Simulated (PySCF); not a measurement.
Isomers of C2H10Si2. All species are isolated molecules in the gas phase. One relaxed conformer stands for each flexible species; it need not be the lowest. Strings in code marks are SMILES.

The four lowest singlet excitations (Tamm–Dancoff). Method: PBE-D3(BJ)/def2-TZVP // TPSSh-D3(BJ)/def2-TZVP (PySCF). Excitations are Tamm–Dancoff values on a coarser integration grid. The basis has no diffuse functions, so Rydberg states are missing or too high.

| state | energy (eV) | wavelength (nm) | oscillator strength |
|---|---|---|---|
| S1 | 6.17 | 201 | 0.029 |
| S2 | 7.02 | 177 | 0.006 |
| S3 | 7.07 | 175 | 0.000 |
| S4 | 7.12 | 174 | 0.022 |

Which member gives these states?
A. `C[SiH2]C[SiH3]` (C–Si–C–Si torsion 59°)
B. `CC([SiH3])[SiH3]`
C. `C[SiH2][SiH2]C` (C–Si–Si–C torsion 180°)
D. `CC[SiH2][SiH3]` (C–C–Si–Si torsion 60°)

C, `C[SiH2][SiH2]C` (C–Si–Si–C torsion 180°)
